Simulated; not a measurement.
Initial-state core-level shifts of neutral berkelium when its valence configuration changes from [Rn] 5f9 7s2. Calculated with a radial shooting solver on a logarithmic mesh with Libxc functionals: Dirac Kohn-Sham, BLYP, spin-unpolarised, spherical densities, finite nucleus; open shells are shared between the two j in proportion to 2j + 1; Fermi nuclear charge, rms radius 5.82 fm (estimated from 0.836 A^(1/3) + 0.57 fm). Shifts are changes of the shell-averaged eigenvalues in eV (positive: less bound); the change of the density at the nucleus, which sets a Mossbauer isomer shift, is in e/bohr^3, on a base of 9.456e+06.

valence               2s       3s       3d       6p  density at nucleus
5f8 6d1 7s2       -4.965   -5.254   -5.242   -2.790              +194.4
5f8 7s2 7p1       -7.524   -7.789   -7.781   -5.311              +278.3
5f6 6d2 7s2 7p1  -18.684  -19.766  -19.721  -10.490              +730.6
5f7 6d2 7s1 7p1  -11.726  -12.384  -12.354   -6.824              +177.1
5f8 6d3           -3.931   -4.241   -4.221   -1.729              -267.9
5f9 6d1 7s1       +0.165   +0.157   +0.160   +0.218              -201.6
5f9 7s1 7p1       -1.641   -1.626   -1.626   -1.678              -172.6
5f9 6d2           +0.199   +0.185   +0.191   +0.305              -393.9

Timing: 9 timed runs behind this took 0.32 to 0.42 s of wall time each (median 0.39 s), on one thread (processor not recorded).
